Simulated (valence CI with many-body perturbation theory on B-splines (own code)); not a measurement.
Forbidden lines of Es17+

Computed by relativistic CI+MBPT: four valence electrons over a frozen Dirac-Fock core [Xe] 4f14 5d10, a basis of 8 s, 8 p, 9 d, 9 f, 6 g, 3 h, 2 i functions for each j, with the one-electron correlation potential Σ1 (screened to all orders), the two-electron term Σ2, the three-electron term Σ3, Breit, model QED; selected single and double excitations, second order for the rest, scaled by the run's own slope (own B-spline code, finite nucleus).

No measured spectrum was set against this ion. As an estimate, terms of the open shell hold to a few per cent of their energy, and close levels can change places; configurations with another count of f electrons can be misplaced by thousands of cm⁻¹. Core correlation moves these levels by up to 20000 cm⁻¹, and in measured spectra 5 to 20 % of such shifts remained as error; rates that hang on mixing are uncertain with them.

Lines 1 to 50 of 80 in falling wavelength, among levels below 267650 cm⁻¹, chosen from the decays that carry over 1 % of a level's rate. Wavelengths and rates use the calculated energies, so an error of 2000 cm⁻¹ moves a line at 1457 nm by 29 % and its rate by three times that or more. Electric multipoles are in the length gauge, E1 and E2 with the static RPA response of the core. Weak lines are less certain than strong ones. Lines between different terms over intervals too small for the method are left out, as are lines whose strength nearly cancels. Where a level lies close to another of its J and parity, the split of strength between their lines is uncertain. The highest levels of a list are the least certain.

Levels are named by their leading jj configuration (3d3/2^4 stands for four electrons in 3d with j = 3/2), which in mixed levels can hold well under half, so a name can repeat and another be missing. Letters in brackets count levels of one name in rising energy.

| λ vac (nm) | Upper | Lower | Type | A (s⁻¹) | Branch % |
| --- | --- | --- | --- | --- | --- |
| 1586 | (5f5/2 5f7/2 6s^2) J=1 | (5f5/2 5f7/2 6s^2) J=2 | M1 | 2.47e+00 | 3.0 |
| 1457 | (5f5/2 6s^2 6p1/2) J=2 | (5f5/2 5f7/2 6s^2) J=3 | M1 | 1.14e+00 | 4.9 |
| 1272 | (5f5/2^2 6s^2) J=2 | (5f5/2^2 6s^2) J=4 | E2 | 1.06e-04 | 100.0 |
| 1060 | (5f5/2^2 5f7/2 6s) J=8 | (5f5/2^2 5f7/2 6s) J=7 [a] | M1 | 1.51e+01 | 8.1 |
| 1059 | (5f5/2 5f7/2^2 6s) J=8 | (5f5/2 5f7/2^2 6s) J=7 | M1 | 2.77e+01 | 100.0 |
| 666.5 | (5f5/2 6s^2 6p1/2) J=3 | (5f5/2^2 6s^2) J=2 | M1 | 1.38e+01 | 82.0 |
| 654.1 | (5f5/2 5f7/2 6s^2) J=6 | (5f5/2 5f7/2 6s^2) J=5 | M1 | 6.40e+01 | 100.0 |
| 624.9 | (5f5/2 5f7/2 6s^2) J=1 | (5f5/2^2 6s^2) J=0 | M1 | 5.45e+01 | 65.1 |
| 619.5 | (5f5/2 5f7/2 6s^2) J=2 | (5f5/2 5f7/2 6s^2) J=3 | M1 | 1.32e+01 | 7.7 |
| 571.5 | (5f7/2 6s^2 6p1/2) J=3 | (5f5/2 6s^2 6p1/2) J=2 | M1 | 6.02e+01 | 74.1 |
| 544.9 | (6s^2 6p1/2^2) J=0 | (5f5/2 5f7/2 6s^2) J=1 | M1 | 5.66e+01 | 92.6 |
| 543.5 | (5f7/2^2 6s^2) J=2 | (5f5/2 5f7/2 6s^2) J=1 | M1 | 4.55e+01 | 13.1 |
| 511.2 | (5f7/2^2 6s^2) J=6 | (5f5/2 5f7/2 6s^2) J=6 | M1 | 3.87e+01 | 16.5 |
| 509.1 | (5f5/2 5f7/2 6s^2) J=3 | (5f5/2^2 6s^2) J=2 | M1 | 1.15e+02 | 95.5 |
| 481.2 | (5f5/2 5f7/2 6s^2) J=2 | (5f5/2 6s^2 6p1/2) J=3 | M1 | 1.09e+01 | 6.3 |
| 479.3 | (5f5/2^2 5f7/2 6s) J=8 | (5f5/2 5f7/2^2 6s) J=8 | M1 | 8.18e+01 | 43.6 |
| 473.7 | (5f5/2 5f7/2 6s^2) J=5 | (5f5/2^2 6s^2) J=4 | M1 | 2.07e+02 | 100.0 |
| 448.9 | (5f7/2^2 6s^2) J=4 | (5f5/2 5f7/2 6s^2) J=3 | M1 | 1.37e+02 | 49.9 |
| 437.4 | (5f5/2 6s^2 6p1/2) J=3 | (5f5/2^2 6s^2) J=4 | M1 | 2.93e+00 | 17.3 |
| 410.5 | (5f7/2 6s^2 6p1/2) J=3 | (5f5/2 5f7/2 6s^2) J=3 | M1 | 5.31e+00 | 6.5 |
| 407.4 | (5f7/2^2 6s^2) J=4 | (5f5/2 5f7/2 6s^2) J=4 | M1 | 1.18e+02 | 43.1 |
| 404.8 | (5f7/2^2 6s^2) J=2 | (5f5/2 5f7/2 6s^2) J=2 | M1 | 1.76e+02 | 50.7 |
| 396.3 | (5f5/2 5f7/2 6s^2) J=4 | (5f5/2^2 6s^2) J=4 | M1 | 6.96e+01 | 99.4 |
| 383.3 | (5f5/2^2 6s^2) J=0 | (5f5/2^2 6s^2) J=2 | E2 | 2.96e-01 | 100.0 |
| 377.2 | (5f5/2 6s^2 6p1/2) J=2 | (5f5/2^2 6s^2) J=2 | M1 | 2.10e+01 | 90.3 |
| 371.5 | (5f7/2^2 6s^2) J=4 | (5f5/2 6s^2 6p1/2) J=3 | M1 | 4.73e+00 | 1.7 |
| 363.6 | (5f5/2 5f7/2 6s^2) J=3 | (5f5/2^2 6s^2) J=4 | M1 | 4.97e+00 | 4.1 |
| 348.8 | (5f7/2^2 6s^2) J=4 | (5f5/2 5f7/2 6s^2) J=5 | M1 | 1.43e+01 | 5.2 |
| 344.8 | (5f7/2 6s^2 6p1/2) J=3 | (5f5/2 6s^2 6p1/2) J=3 | M1 | 8.75e+00 | 10.8 |
| 329.9 | (5f5/2^2 5f7/2 6s) J=8 | (5f5/2 5f7/2^2 6s) J=7 | M1 | 9.04e+01 | 48.2 |
| 324.7 | (5f7/2 6s^2 6p1/2) J=4 | (5f5/2 5f7/2 6s^2) J=3 | M1 | 1.62e+01 | 3.2 |
| 302.4 | (5f7/2 6s^2 6p1/2) J=4 | (5f5/2 5f7/2 6s^2) J=4 | M1 | 3.26e+01 | 6.4 |
| 294.7 | (6s^2 6p1/2^2) J=0 | (5f5/2 6s^2 6p1/2) J=2 | E2 | 3.51e+00 | 5.7 |
| 294.3 | (5f7/2^2 6s^2) J=2 | (5f5/2 6s^2 6p1/2) J=2 | M1 | 1.07e+01 | 3.1 |
| 291.0 | (5f5/2 6s^2 6p1/2) J=2 | (5f5/2^2 6s^2) J=4 | E2 | 9.83e-01 | 4.2 |
| 286.9 | (5f7/2^2 6s^2) J=6 | (5f5/2 5f7/2 6s^2) J=5 | M1 | 1.96e+02 | 83.5 |
| 282.2 | (5f7/2 6s^2 6p1/2) J=4 | (5f5/2 6s^2 6p1/2) J=3 | M1 | 4.38e+02 | 86.2 |
| 279.4 | (5f5/2 5f7/2 6s^2) J=2 | (5f5/2^2 6s^2) J=2 | M1 | 1.47e+02 | 85.6 |
| 268.9 | (5f7/2 6s^2 6p1/2) J=4 | (5f5/2 5f7/2 6s^2) J=5 | M1 | 1.28e+01 | 2.5 |
| 244.8 | (5f7/2^2 6s^2) J=2 | (5f5/2 5f7/2 6s^2) J=3 | M1 | 7.36e+01 | 21.2 |
| 237.6 | (5f5/2 5f7/2 6s^2) J=1 | (5f5/2^2 6s^2) J=2 | M1 | 2.55e+01 | 30.5 |
| 227.2 | (5f7/2 6s^2 6p1/2) J=3 | (5f5/2^2 6s^2) J=2 | M1 | 5.91e+00 | 7.3 |
| 219.9 | (5f7/2^2 6s^2) J=2 | (5f5/2 6s^2 6p1/2) J=3 | M1 | 3.40e+01 | 9.8 |
| 174.0 | (5f7/2^2 6s^2) J=0 | (5f5/2 5f7/2 6s^2) J=1 | M1 | 9.55e+02 | 95.9 |
| 171.5 | (5f7/2 6s^2 6p1/2) J=4 | (5f5/2^2 6s^2) J=4 | M1 | 6.77e+00 | 1.3 |
| 165.4 | (6s^2 6p1/2^2) J=0 | (5f5/2^2 6s^2) J=2 | E2 | 9.94e-01 | 1.6 |
| 165.3 | (5f7/2^2 6s^2) J=2 | (5f5/2^2 6s^2) J=2 | M1 | 5.38e+00 | 1.6 |
| 156.8 | (5f7/2^2 6s^2) J=0 | (5f5/2 5f7/2 6s^2) J=2 | E2 | 2.42e+01 | 2.4 |
| 136.9 | (5f7/2^2 6s^2) J=0 | (5f5/2 6s^2 6p1/2) J=2 | E2 | 1.28e+01 | 1.3 |
| 47.81 | (5f5/2 6s^2 6p3/2) J=4 | (5f7/2 6s^2 6p1/2) J=4 | M1 | 6.18e+03 | 2.4 |

Cost: the calculation behind this took 9.9 min of wall time on one thread of Intel Xeon at 2.3 GHz. The host was shared with other jobs, which can slow a run.
